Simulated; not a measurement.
Coupled-cluster diagnostics for [Al(CN)4]- (AlC4N4⁻).

Geometry of the singlet (r2SCAN-D4/def2-SVPD):

Cartesian coordinates in Å:
```
Al 0.0014 0.0012 -0.0004
C 0.9325 0.2029 1.7297
N 1.4749 0.3167 2.7555
C -0.8381 1.7175 -0.5004
N -1.3328 2.7308 -0.7971
C -1.3897 -1.3912 0.1621
N -2.2097 -2.2143 0.2610
C 1.2996 -0.5256 -1.3925
N 2.0617 -0.8380 -2.2178
```

Correlated methods freeze 13 core orbitals.

Estimate the CCSD(T) correlation energy, the shares of MP2 and (T), T1 and the reference's ⟨S²⟩ for: charge -1, singlet, own geometry in def2-SVPD; and the rough time on 4 threads of Arm Neoverse N1 on a shared host.


| state | basis | correlation (eV) | MP2 share (%) | (T) share (%) | T1 | ⟨S²⟩ (pure) | wall time |
| --- | --- | --- | --- | --- | --- | --- | --- |
| charge -1, singlet, own geometry | def2-SVPD | -35.040 | 94.3 | 4.7 | 0.015 | 0.00 (0.00) | 2.2 min |
Customary marks for T1 are 0.02 (closed shells), 0.045 (open shells) and about 0.05 (3d metals). T1 stays under 0.02 throughout.
